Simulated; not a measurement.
Geometry (Å), basis aug-cc-pVDZ:
```xyz
4

N      0.67822     0.21322     0.19326
C     -0.46105    -0.14495    -0.13138
H     -0.64365    -1.11461    -0.61375
H     -1.33757     0.49174     0.04920
```

Output of a run of the program:

```
WARN dft: RAYON_NUM_THREADS=1 ignored (pool sized by the plan → 1); use --threads N
Functional definition: HF
integrals: 0.06 GiB planned
636 factors; integrals over basis functions are off by at most 9.3e-4 eV
mean field: 0.12 GiB planned
mean field evaluation 1: about -2540.6623 eV, gradient 1.6e1 eV
mean field evaluation 2: about -2540.6642 eV, gradient 1.6e1 eV
mean field evaluation 4: about -2542.5885 eV, gradient 3.0e0 eV
mean field evaluation 8: about -2542.7546 eV, gradient 5.3e-1 eV
mean field evaluation 16: about -2542.7989 eV, gradient 2.7e-6 eV
mean field evaluation 32: about -2539.0034 eV, gradient 1.1e-1 eV
mean field -2542.79892727 eV, -93.4461370062 hartree, gradient 2.7e-6 eV, S^2 0.927795; 0 other end points of the search recorded, 0 dependent functions left out
2 core orbitals not correlated
reference -2542.79892727 eV, -93.4461370062 hartree; 6, 5 occupied and 56, 57 virtual orbitals, 636 factors
densities: 0.33 GiB planned
second order -7.03115856 eV of doubles, -0.00000000 eV of singles
coupled cluster: 0.24 GiB planned
cycle   1  -7.51052871 eV  change   -4.8e-1 eV  update   8.3e-2
cycle   2  -7.84858354 eV  change   -3.4e-1 eV  update   4.0e-2
cycle   3  -7.98704315 eV  change   -1.4e-1 eV  update   2.8e-2
cycle   4  -8.01071989 eV  change   -2.4e-2 eV  update   1.3e-2
cycle   5  -8.01311097 eV  change   -2.4e-3 eV  update   3.8e-3
cycle   6  -8.01493235 eV  change   -1.8e-3 eV  update   1.6e-3
cycle   7  -8.01544443 eV  change   -5.1e-4 eV  update   7.2e-4
cycle   8  -8.01547228 eV  change   -2.8e-5 eV  update   3.5e-4
cycle   9  -8.01560496 eV  change   -1.3e-4 eV  update   1.6e-4
cycle  10  -8.01568397 eV  change   -7.9e-5 eV  update   5.4e-5
cycle  11  -8.01569794 eV  change   -1.4e-5 eV  update   1.9e-5
cycle  12  -8.01569688 eV  change    1.1e-6 eV  update   7.7e-6
cycle  13  -8.01569732 eV  change   -4.4e-7 eV  update   3.2e-6
cycle  14  -8.01569693 eV  change    3.9e-7 eV  update   1.4e-6
cycle  15  -8.01569683 eV  change    9.7e-8 eV  update   5.2e-7
coupled cluster: 0.24 GiB planned
perturbative correction -0.29224812 eV, -0.0107399203 hartree
the calculation of the forces begins
Total energy: -2551.10687222 eV, -93.7514483518 hartree
Atom 0 at     0.678219     0.213222     0.193258 Å, force     2.035056     0.639792     0.579888 eV/Å
Atom 1 at    -0.461052    -0.144948    -0.131377 Å, force    -1.686713    -0.530278    -0.480628 eV/Å
Atom 2 at    -0.643654    -1.114606    -0.613749 Å, force    -0.044746    -0.354362    -0.173279 eV/Å
Atom 3 at    -1.337572     0.491737     0.049200 Å, force    -0.303597     0.244848     0.074019 eV/Å
Dipole moment:    -0.470175    -0.147816    -0.133976 e Å
```

**Question.** Write an input that produces this run.

**Answer.** Several could match; the one computed here: 
Input:
```yaml
crystal:
  periodic: [false, false, false]
  atoms:
    - {symbol: N, position_ang: [0.67821943, 0.21322225, 0.19325834]}
    - {symbol: C, position_ang: [-0.46105180, -0.14494793, -0.13137652]}
    - {symbol: H, position_ang: [-0.64365366, -1.11460559, -0.61374944]}
    - {symbol: H, position_ang: [-1.33757157, 0.49173741, 0.04920014]}
basis:
  gaussian:
    orbitals: aug-cc-pVDZ
magnetization: {spin_polarized: true, initial_magnetization: 1}
correlation: {method: ccsd_t, electrons: outside_noble_gas}
output: {forces: true}
```

The determinant is spin-contaminated: <S^2> is 0.93 against 0.75 for a pure state.
